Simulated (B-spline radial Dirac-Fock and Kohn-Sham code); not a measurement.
These are calculated numbers from an atomic code on a B-spline grid; the model is multi-electron Dirac-Fock with separately optimised hole states, Breit and Lamb-shift corrections added in first order. Electron correlation is not included.

**Question.** An atom or ion in its tabulated ground configuration has these computed binding energies (the last is its least bound level). Which is it?

| level | binding energy (eV) |
| --- | --- |
| 1s | 8588.1 |
| 2s | 1274.0 |
| 2p1/2 | 1133.0 |
| 2p3/2 | 1115.8 |
| 3s | 337.4 |
| 3p3/2 | 286.1 |
| 3d | 222.9 |

**Answer.** Ni⁹⁺: Z = 28 with 19 electrons, [Ar] 3d1. The hydrogen-like estimate √(E/Ry) = 25.1 for the K level lies 2.9 below Z; the outermost level, at 222.9 eV, fixes the charge.

**Question.** An atom or ion in its tabulated ground configuration has these computed binding energies (the last is its least bound level). Which is it?

| level | binding energy (eV) |
| --- | --- |
| 1s | 103859.3 |
| 2s | 23348.2 |
| 2p1/2 | 22672.4 |
| 2p3/2 | 19908.7 |
| 3s | 9105.5 |
| 3p1/2 | 8827.8 |
| 3d | 7702.0 |

**Answer.** Rn⁶⁷⁺: Z = 86 with 19 electrons, [Ar] 3d1. The hydrogen-like estimate √(E/Ry) = 87.4 for the K level lies 1.4 above Z (screening lowers it, relativity raises it); the outermost level, at 7702.0 eV, fixes the charge.

**Question.** Identify the element and charge state from the binding energies below (tabulated ground configuration; the least bound level is included).

| level | binding energy (eV) |
| --- | --- |
| K | 52032.9 |
| L1 | 11379.3 |
| L2 | 10977.8 |
| L3 | 10317.6 |
| M1 | 4534.1 |
| M2,3 | 4292.9 |

**Answer.** Eu⁴⁹⁺: Z = 63 with 14 electrons, [Ne] 3s2 3p2. The hydrogen-like estimate √(E/Ry) = 61.8 for the K level lies 1.2 below Z (screening lowers it, relativity raises it); the outermost level, at 4292.9 eV, fixes the charge.

**Question.** Identify the element and charge state from the binding energies below (tabulated ground configuration; the least bound level is included).

```tsv
level	binding energy (eV)
K	150870.4
L1	36077.4
L2	35236.2
L3	29321.5
M1	14482.2
M2,3	13127.2
```

**Answer.** Fm⁸⁶⁺: Z = 100 with 14 electrons, [Ne] 3s2 3p2. The hydrogen-like estimate √(E/Ry) = 105.3 for the K level lies 5.3 above Z (screening lowers it, relativity raises it); the outermost level, at 13127.2 eV, fixes the charge.
